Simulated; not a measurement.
The radon ion Rn+, 85 electrons, occupied as [Xe] 4f14 5d9.5 6s2 6p5 7p0.5 (fractional occupations, a model configuration). Method: Dirac Kohn-Sham, PBE, spin-unpolarised, spherical densities, point nucleus; open shells are shared between the two j in proportion to 2j + 1; computed with a radial shooting solver on a logarithmic mesh with Libxc functionals.

Unscreened Slater integrals over Kohn-Sham orbitals (eV). Large and small components are both included.

\begin{tabular}{lr}
integral & value \\ \hline
F0(7p3/2,7p3/2) & 3.8099 \\
F2(7p3/2,7p3/2) & 2.1097 \\
F0(7p3/2,7p1/2) & 3.9735 \\
G2(7p3/2,7p1/2) & 2.1243 \\
F0(7p3/2,6p3/2) & 4.7814 \\
F2(7p3/2,6p3/2) & 1.1381 \\
G0(7p3/2,6p3/2) & 0.21419 \\
G2(7p3/2,6p3/2) & 0.29438 \\
F0(7p3/2,6p1/2) & 4.8329 \\
G2(7p3/2,6p1/2) & 0.30888 \\
F0(7p1/2,7p1/2) & 4.1742 \\
F0(7p1/2,6p3/2) & 5.2003 \\
G2(7p1/2,6p3/2) & 0.33699 \\
F0(7p1/2,6p1/2) & 5.2598 \\
G0(7p1/2,6p1/2) & 0.22198 \\
F0(6p3/2,6p3/2) & 10.458 \\
F2(6p3/2,6p3/2) & 5.6980 \\
F0(6p3/2,6p1/2) & 11.036 \\
G2(6p3/2,6p1/2) & 5.7788 \\
F0(6p1/2,6p1/2) & 11.763 \\
\end{tabular}

Timing: the calculation behind this took 0.31 s of wall time on one thread (processor not recorded).
